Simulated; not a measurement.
```xyz
7

O     0.598    0.309   -0.904
C     0.285   -0.914   -0.857
S    -0.607   -1.502    0.442
Al   -0.225    0.834    0.722
H     0.607   -1.567   -1.673
H     0.861    1.142    1.827
H    -1.518    1.697    0.444
```

Total charge 0; spin multiplicity 1. The bonds changed during the relaxation, so this is another structure than the one it started from.

List the PBE0/def2-TZVPP orbital energies in eV. (An estimate is asked.)

The calculation gave: Occupied: -2422.90, -1527.94, -524.23, -282.36, -218.26, -162.08, -161.98, -161.95, -113.77, -73.83, -73.77, -73.67, -30.92, -22.19, -17.77, -14.64, -13.55, -12.96, -11.26, -9.45, -8.54, -8.51, -8.25. Lowest empty: -2.10, -0.23, 0.36, 1.30, 1.94, 2.40, 2.79, 3.59.
